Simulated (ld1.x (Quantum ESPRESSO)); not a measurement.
**Pseudopotential generation for N: ultrasoft, LDA (PZ), scalar-relativistic.**

* Element: nitrogen (N)
* Generator: ld1.x (Quantum ESPRESSO) 7.5
* Type: ultrasoft
* Functional: LDA (PZ)
* Relativity: scalar-relativistic
* Frozen core: [He]
* Valence charge: 5
* Reference configuration: 2s1.5 2p3.5
* Partial waves: 2s (bound): rcut 0.85, rcutus 1.10 bohr; 2s channel at -1.05 Ry: rcut 0.85, rcutus 1.10 bohr; 2p (bound): rcut 1.65, rcutus 1.90 bohr; 2p channel at 1.75 Ry: rcut 1.65, rcutus 1.90 bohr
* Local potential: all-electron potential smoothed inside 1.70 bohr (lloc = -1)
* Core correction: none
* Augmentation charge: built from norm-conserving waves at rcut, not smoothed further

All-electron outer shells of the reference configuration (LDA (PZ), scalar-relativistic, ld1.x):

```
shell  level (eV)  outermost node (bohr)  outermost maximum (bohr)
   1s     -381.89                      –                      0.15
   2s      -18.65                   0.32                      1.02
   2p       -7.45                      –                      0.97
```

What the tests gave:

```
Largest excitation error                  : +1837 meV (all-electron minus pseudo) for 2s1 2p0, out of 7 test configurations
Lowest eigenvalue of the overlap operator : 0.31 (p channel)
```

A Bessel basis up to 400 Ry misses an occupied level by 0.42 Ry, so cutoffs and ghosts were not judged.

Generation and tests took about 0.78 s on one core of a shared server CPU.
